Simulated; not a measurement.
**Reading a saddle point**

A first-order saddle point of C₂H₇AlO, singlet, PBE0-D4/def2-TZVP, with one imaginary mode of 1139i cm⁻¹:

```tsv
atom	x (Å)	y (Å)	z (Å)
Al1	-0.3323	-0.7285	-0.4004
C2	0.8117	-0.1037	1.3702
O3	-0.2141	-2.2706	0.1164
H4	0.4454	-1.2980	1.0109
C5	-0.8380	0.7452	-1.5463
H6	0.0619	0.6077	1.7307
H7	1.5812	0.4269	0.7996
H8	1.3083	-0.5063	2.2561
H9	0.0404	1.2886	-1.9047
H10	-1.3895	0.3807	-2.4166
H11	-1.4752	1.4581	-1.0161
```

Computed with an electronic-structure code (basis: def2-TZVPP and def2-QZVPP); correlated methods freeze the cores. Extrapolation: Hartree–Fock as exp(−7.88 √X), correlation as X^−2.97.

Question: Which contacts change along the imaginary mode, and what lies on either side? (Judge from chemistry; the calculation decides.)

Answer: By the calculation: The step is C₂H₇AlO ([CH3][Al]([CH3])[OH]) → CH₃AlO ([CH3][Al][O]) + CH₄, with the molecules in contact on both sides. Shortening one way: C2–H4; lengthening the same way: Al1–C2, O3–H4.
```
  pair  one side (Å)  saddle (Å)  other side (Å)
 C2–H4          3.34        1.30            1.10
Al1–C2          1.95        2.20            3.06
 O3–H4          0.96        1.48            2.65
```

Question: Which side is lower, and how far does the saddle lie above each? (An estimate is asked for; the value comes from the calculation.)

Answer: The calculation gives: The side with Al1–C2, O3–H4 short is lower by 2.165 eV; the saddle lies 2.853 eV above it and 0.688 eV above the other (CCSD(T) at an estimated basis limit (MP2 extrapolated from triple and quadruple zeta, plus CCSD(T) − MP2 in triple zeta); electronic energies).

No T1 diagnostic of these runs exceeds 0.020.

Labels in which every atom is bracketed show which atoms are joined, not bond orders.

For scale, one of the runs: CCSD(T)/def2-TZVPP, 233 basis functions (an equivalent command: `dft run in.yaml --threads 4`). Time: 76 s of wall clock on 4 CPU threads; the host was shared. Peak host memory: 4.1 GiB.
